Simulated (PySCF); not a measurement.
The metal is changed in [M(H2O)6]3+. Isolated molecules, 0 K electronic values unless said otherwise. One relaxed conformer stands for each flexible species; it need not be the lowest. Multiplicities are imposed; where one is given, others were not computed.

The charge on the central atom (Mulliken) from two functionals at the same geometries (r2SCAN-D4/def2-SVP), both in PySCF: PBE-D3(BJ)/def2-TZVP and TPSSh-D3(BJ)/def2-TZVP. 

```csv
species,PBE-D3(BJ)/def2-TZVP (e),TPSSh-D3(BJ)/def2-TZVP (e)
"M = Sc, multiplicity 1",1.41,1.59
"M = Rh, multiplicity 1 ([Rh(H2O)6]3+)",0.63,0.75
"M = Ir, multiplicity 1 ([Ir(H2O)6]3+)",0.85,1.04
```

Over these rows, drawn at random from the members with no instability flagged (it was tested for open shells, ions and some series alone), PBE minus TPSSh-D3(BJ): mean -0.16 e, from -0.19 e to -0.12 e.
